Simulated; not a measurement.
Pa4+, configuration [Rn] 5f1 (the NIST ground configuration). Calculated with a radial shooting solver on a logarithmic mesh with Libxc functionals: scalar-relativistic Kohn-Sham, r2SCAN, spin-polarised, spherical densities, finite nucleus; open shells are filled with parallel spins first (spin-orbit coupling, left out, can overturn this in heavy ions); meta-GGA in the generalised Kohn-Sham scheme; Fermi nuclear charge, rms radius 5.6995 fm.

Unscreened Slater integrals over Kohn-Sham orbitals (cm^-1). They are taken over the spin-up orbitals.

\begin{tabular}{lr}
integral & value \\ \hline
F0(5f,5f) & 144340 \\
F2(5f,5f) & 72289 \\
F4(5f,5f) & 47116 \\
F6(5f,5f) & 34524 \\
F0(5f,6p) & 122870 \\
F2(5f,6p) & 57830 \\
G2(5f,6p) & 41013 \\
G4(5f,6p) & 30183 \\
F0(5f,6s) & 137020 \\
G3(5f,6s) & 46295 \\
F0(5f,5d) & 170290 \\
F2(5f,5d) & 79244 \\
F4(5f,5d) & 50416 \\
G1(5f,5d) & 92308 \\
G3(5f,5d) & 56818 \\
G5(5f,5d) & 40453 \\
F0(6p,6p) & 111960 \\
F2(6p,6p) & 61766 \\
F0(6p,6s) & 120560 \\
G1(6p,6s) & 76813 \\
F0(6p,5d) & 135380 \\
F2(6p,5d) & 46700 \\
G1(6p,5d) & 14296 \\
G3(6p,5d) & 13653 \\
F0(6s,6s) & 132750 \\
F0(6s,5d) & 155770 \\
G2(6s,5d) & 27396 \\
F0(5d,5d) & 218380 \\
F2(5d,5d) & 115880 \\
F4(5d,5d) & 78884 \\
\end{tabular}

Derived for the open shells (J is the average intra-shell exchange parameter used in DFT+U). 5f: F4/F2 = 0.652, F6/F2 = 0.478, J = (286 F2 + 195 F4 + 250 F6)/6435 = 5982 cm^-1.

The calculation behind this needed 0.36 s (wall time) on one thread (processor not recorded).
